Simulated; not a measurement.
Fr27+, 60 electrons, occupied as [Kr] 4d10 4f14.

Calculated with a radial shooting solver on a logarithmic mesh with Libxc functionals: non-relativistic Kohn-Sham, PBE, spin-polarised, spherical densities, point nucleus; relativity is left out, which matters for an element this heavy.

Energy parts (hartree):
total: -22172.6037
kinetic: 22168.8761
electron-nucleus: -51033.8297
Hartree: 7063.9372
exchange-correlation: -371.5874

Orbitals (lengths in bohr, moments of r in powers of bohr):
| orbital | occ. | eigenvalue (hartree) | <r^4> | <1/r> |
|---|---|---|---|---|
| 1s | 2 | -3312.336 | 4.108e-07 | 86.45 |
| 2s | 2 | -588.4811 | 0.00006483 | 20.45 |
| 2p | 6 | -569.1156 | 0.00004032 | 20.49 |
| 3s | 2 | -163.7825 | 0.002118 | 8.015 |
| 3p | 6 | -154.4355 | 0.001847 | 7.977 |
| 3d | 10 | -137.0104 | 0.001193 | 7.923 |
| 4s | 2 | -57.82982 | 0.04099 | 3.620 |
| 4p | 6 | -53.59145 | 0.04232 | 3.545 |
| 4d | 10 | -45.73006 | 0.04424 | 3.396 |
| 4f | 14 | -34.93922 | 0.04477 | 3.161 |
| 5s | 0 | -28.47701 | 0.4942 | 1.862 |
| 5p | 0 | -26.67661 | 0.5481 | 1.807 |

The highest occupied level is 4f at -950.74 eV. For comparison, the ionisation energy in NIST's Atomic Spectra Database is 910 eV (theoretical). In exact Kohn-Sham theory the highest level is minus the ionisation energy, but local and semilocal functionals leave it too shallow, through self-interaction and a potential that decays too fast; potentials with the right tail come closer. The density falls to 0.001 e/bohr^3 at r = 1.23 bohr.

The calculation behind this needed 0.13 s (wall time) on one thread (processor not recorded).
